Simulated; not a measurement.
One composition, many first guesses: Ti(OH)4. Multiplicity 3 throughout.

Atoms are numbered as in this geometry, which each start damages in one way:

```xyz
9

Ti     0.0200    -0.0908    -0.0425
O      1.3625    -0.3746    -1.0849
H      2.2929    -0.1789    -1.2080
O      0.5040     0.0504     1.6094
H      0.5663     0.8319     2.1667
O     -0.7276     1.4230    -0.4691
H     -1.2659     1.5540    -1.2562
O     -1.1755    -1.3445    -0.2072
H     -1.5766    -1.8705     0.4917
```
Charge 0, spin multiplicity 3.

A. all coordinates scaled by 1.25
B. bond O4-H5 stretched by 1.4 A
C. bond O8-H9 stretched by 1.4 A
D. all coordinates scaled by 0.88

Which starts end as the molecule drawn (same bond graph) with PBE/def2-TZVP, unrestricted as run?

A, D. The others end as: B → complex of H3O4Ti + H (closest contact H···H 2.2 Å); C → separated H3O4Ti + H (closest contact O···H 3.4 Å).

```csv
,first stationary point,ΔE (kcal/mol)
A,minimum,0.0
B,minimum of the loosely bound pieces,31.3
C,very flat minimum,31.5
D,minimum,0.0
```

ΔE is the electronic energy of the final structure above the lowest one found. Bonds are judged by distance (1.2 times the sum of covalent radii, 1.32 for bridging hydrogen, 1.5 where pieces are held stiffly; atoms across a flat four-ring of two O, N, S or halogen bridges, and doubly bridged s-block atoms, are not joined). An optimiser finds the nearest stationary point, so a lower structure may exist.
The multiplicity was held at 3, an excited state: Ti(OH)4 is a d0 compound with a closed-shell singlet ground state, which was not run here. The outcomes and energies apply to the triplet only.
B, C: Which piece holds the spin is not read from the run.
B, C: Distances between the pieces and their soft modes are only loosely converged.
